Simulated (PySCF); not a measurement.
Radial density of Rn⁷³⁺ (radon, charge +73)

r2SCANh, [Ne] 3s2 3p1, 2P determinant. All numbers are calculated (PySCF 2.14, scalar relativity by spin-free X2C-1e, in an even-tempered Gaussian basis (17 s from 23 bohr⁻², ratio 2.5; 12 p from 30 bohr⁻², ratio 2.5; 4 d from 110 bohr⁻², ratio 2.7; 4 f from 170 bohr⁻², ratio 2.7)).

```
r (bohr)  4πr²ρ (e/bohr)  4πr²(ρα − ρβ)
  0.0189           97.09         1.9784
  0.0317           120.6         3.3370
  0.0534           132.8         1.0779
  0.0898           49.64         2.0971
   0.151           27.31         8.0987
   0.254           3.444         1.2201
   0.427         0.01704         0.0050
```

Densities and radii are taken from the X2C orbitals without a picture-change correction, which distorts them close to the nucleus.

Spin-orbit coupling, absent here, splits the open shell strongly.
